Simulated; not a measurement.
`C=C[CH2][InH2]` + HBr → `[Br][InH2]` + `C=CC` at 500 K and 1 bar (ligand exchange at the In–C bond).

Gas-phase electronic energies from the program, PBE0-D4/def2-TZVP geometries. CBS: MP2 limit from def2 TZ/QZ plus the TZ coupled-cluster correction, frozen cores. Elements past krypton have def2 core potentials. For Br, In outer-core shells are correlated without core-valence functions, which leaves a few kJ/mol of doubt a bond. Scalar relativity is left out up to krypton. Each species was taken in one conformer, which may not be the lowest.

| species | CCSD(T)/CBS energy (Eh) | H − E (kJ/mol) | S (J/(mol·K)) |
| --- | --- | --- | --- |
| `C=C[CH2][InH2]` | -308.13010 | 258.0 | 398.6 |
| HBr | -2573.91920 | 30.5 | 213.7 |
| `[Br][InH2]` | -2764.36342 | 58.2 | 318.8 |
| `C=CC` | -117.74610 | 238.4 | 304.6 |

H − E and S are ideal-gas, rigid-rotor, harmonic terms from PBE0-D4/def2-TZVP, for one conformer and one mirror image of each species. 1 Eh = 2625.50 kJ/mol, R = 8.31446 J/(mol·K).

Problem. By hand: ΔE, ΔH, ΔS and ΔG.

Solution. ΔE = (-2764.36342) + (-117.74610) − (-308.13010) − (-2573.91920) = -0.06022 Eh = -158.1 kJ/mol. Δ(H − E) = 58.2 + 238.4 − 258.0 − 30.5 = 8.1, so ΔH = -150.0 kJ/mol. ΔS = 318.8 + 304.6 − 398.6 − 213.7 = 11.1 J/(mol·K). ΔG = -150.0 − 500 × (11.1)/1000 = -155.6 kJ/mol.

Problem. By hand: the equilibrium constant, and the temperature at which ΔG would vanish if ΔH and ΔS stayed fixed.

Solution. log₁₀ K = −ΔG/(RT ln 10) = 16.3. ΔH and −TΔS have one sign here, so there is no such temperature.

The number of gas molecules stays the same, so ΔS is small and ΔH decides. A doubt of 5 kJ/mol in ΔE shifts log₁₀ K by 0.5 here. Other conformers and mirror images would add mixing entropy, several J/(mol·K) or more a flexible species. These are equilibria of isolated gas molecules and say nothing of rates. Largest T1 diagnostic: 0.013 (customary marks: 0.02 for closed shells, 0.045 for open ones).

ΔS is within the doubt of such terms, so its sign, and with it that verdict, could turn.

Wall times of runs on species here (2 to 11 atoms): PBE0-D4/def2-TZVP relaxation (4 runs), 2.5 s to 1.8 min each; PBE0-D4/def2-TZVP vibrational analysis (4 runs), 3.5 s to 2.4 min each. They ran on 2 to 4 threads of various AMD EPYC, Arm Neoverse and Intel Xeon processors (where recorded). Some hosts were shared with other jobs. The program was a development build.
